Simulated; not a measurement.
## Ligand exchange: C3H7I + GeH3I → C3H6I2 + GeH4

Species: C3H7I (2-iodopropane) `CC(C)I`, singlet; GeH3I `[GeH3][I]`, singlet; C3H6I2 (1,2-diiodopropane) `CC(I)CI`, singlet; GeH4 (germane) `[GeH4]`, singlet. The partners trade H for I: C–H and Ge–I bonds give way to C–I and Ge–H.

Shapes, held fixed at every level: PBE0-D4/def2-TZVP. Flexible molecules stand in one conformer, not always the lowest. Programs: an electronic-structure code. The zero-point and thermal change to 298 K, harmonic and unscaled (PBE0-D4/def2-TZVP), is -8.5 kJ/mol.

(1) Estimate ΔH(298 K) of this reaction.

Results:

(1) The highest level, CCSD(T)/def2-TZVPP, gives ΔH(298 K) = +106.5 kJ/mol; the levels span +106.5 to +116.4. The column of differences is taken from that level and isn't an error. No measured value is set beside it here. For atoms past krypton def2 sets carry core potentials with scalar relativity. Relativity is left out for Ge. Outer-core shells of Ge, I are correlated, in sets that cover them unevenly. CCSD(T)/def2-TZVPP lies outside the range of all other levels here, so it shouldn't be taken on trust.

| level | kind | ΔH(298 K) (kJ/mol) | less CCSD(T)/def2-TZVPP |
| --- | --- | --- | --- |
| B3LYP-D4/def2-TZVPP | global hybrid | +110.5 | +4.0 |
| wB97M-V/def2-TZVPP | range-separated hybrid | +115.4 | +8.9 |
| wB97X-V/def2-TZVPP | range-separated hybrid | +115.9 | +9.4 |
| MP2/def2-SVP | perturbation theory | +116.4 | +9.9 |
| CCSD(T)/def2-SVP | coupled cluster or CI | +115.0 | +8.5 |
| CCSD/def2-TZVPP | coupled cluster or CI | +112.0 | +5.5 |
| CCSD(T)/def2-TZVPP | coupled cluster or CI | +106.5 | 0.0 |

Time and hardware: 24 timed runs behind this (inputs of 5 to 11 atoms) needed 0.55 s to 2.6 min of wall time each (median 6 s), on 2 to 4 threads of various AMD EPYC, Arm Neoverse and Intel Xeon processors (where recorded), plus one NVIDIA H100 GPU for 6 of the runs. Some hosts and some GPUs were shared with other jobs. The program was a development build.
